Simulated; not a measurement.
`[CH3][Al]([NH2])[AlH2]` + `OC1N[SiH2]1` → `[AlH2][CH]1N[SiH2]1` + `[CH3][Al]([NH2])[OH]`  (redistribution)

Program: an electronic-structure code. Geometries: PBE0-D4/def2-TZVP. ΔE: electronic, gas phase. CCSD(T)/CBS adds triple-zeta CCSD(T) − MP2 to the extrapolated MP2 energy (def2 sets, frozen cores). DFT in def2-TZVPP. B3LYP here is the variant with VWN-RPA as its local correlation; programs differ in this. HSE06 is defined as in plane-wave codes. Each species was taken in one conformer, which may not be the lowest.

```
             level  ΔE (kcal/mol)  difference from CCSD(T)/CBS
       LDA (SPW92)          -47.1                          7.6
            PBE-D4          -47.9                          6.8
         revPBE-D4          -48.1                          6.6
           BLYP-D4          -52.3                          2.4
         r2SCAN-D4          -53.9                          0.8
            B97M-V          -54.5                          0.2
           PBE0-D4          -49.1                          5.6
          B3LYP-D4          -52.9                          1.8
        r2SCANh-D4          -53.9                          0.8
        r2SCAN0-D4          -53.8                          0.9
          HSE06-D4          -49.1                          5.6
          BHLYP-D4          -53.9                          0.8
      CAM-B3LYP-D4          -53.1                          1.6
           ωB97X-V          -50.9                          3.8
           ωB97M-V          -54.9                         -0.2
            B2PLYP          -54.5                          0.2
          PBE-QIDH          -52.8                          1.9
               PBE          -47.3                          7.4
            revPBE          -47.0                          7.7
              BLYP          -51.1                          3.6
              PBE0          -48.6                          6.1
             B3LYP          -51.9                          2.8
           r2SCANh          -53.8                          0.9
             HSE06          -48.6                          6.1
             BHLYP          -53.1                          1.6
         CAM-B3LYP          -52.7                          2.0
           LC-ωPBE          -50.8                          3.9
RPA@PBE/def2-TZVPP          -51.0                          3.7
       HF/def2-SVP          -48.0                          6.7
      MP2/def2-SVP          -53.0                          1.7
     CCSD/def2-SVP          -48.5                          6.2
  CCSD(T)/def2-SVP          -48.3                          6.4
     HF/def2-TZVPP          -51.8                          2.9
    MP2/def2-TZVPP          -58.1                         -3.4
SCS-MP2/def2-TZVPP          -56.1                         -1.4
   CCSD/def2-TZVPP          -53.0                          1.7
CCSD(T)/def2-TZVPP          -53.2                          1.5
     HF/def2-QZVPP          -52.3                          2.4
    MP2/def2-QZVPP          -59.1                         -4.4
SCS-MP2/def2-QZVPP          -57.1                         -2.4
       CCSD(T)/CBS          -54.7                            0
```

(1) What do rigid-rotor, harmonic-oscillator terms from PBE0-D4/def2-TZVP frequencies (298.15 K, 1 bar) make of the CCSD(T)/CBS value? (Best estimate.)

Largest T1 diagnostic among the species: 0.013.

## Answers

(1) The calculation gave: ΔZPE = -0.7 kcal/mol, ΔH = -55.5 kcal/mol, ΔS = -10 J/(mol·K), ΔG = -54.8 kcal/mol. Modes under 50 cm⁻¹ make the entropy rough.

From PBE to PBE0 (25 % exact exchange), in def2-TZVPP and without D4, ΔE moves by −1.3 kcal/mol. At CCSD(T), def2-SVP lies +6.4 kcal/mol from the extrapolated value and def2-TZVPP +1.4 kcal/mol. The D4 term adds −0.9 kcal/mol with B3LYP and −0.5 kcal/mol with PBE0; it sums over pairs of atoms, weighted by their polarisabilities, and B3LYP, whose exchange is more repulsive, gets the larger term.

CCSD(T)/CBS has its own doubt, a few kJ/mol and more with outer-core shells, so smaller differences from it don't rank the levels.

Wall-clock times of runs on species here (9 to 11 atoms): BLYP-D4/def2-TZVPP single point (4 runs), 2.2 to 2.8 s each; CCSD(T)/def2-SVP single point (4 runs), 3.1 to 3.6 s each; CAM-B3LYP-D4/def2-TZVPP single point (4 runs), 3.5 to 4.3 s each; r2SCANh-D4/def2-TZVPP single point (4 runs), 4.1 to 7 s each; wB97M-V/def2-TZVPP single point (4 runs), 11 to 15 s each; PBE0-D4/def2-TZVP vibrational analysis (4 runs), 2.2 to 2.9 min each. They ran on 2 threads of Arm Neoverse V1 or Arm Neoverse V2 (where recorded). Some hosts were shared, and the program was a development build.
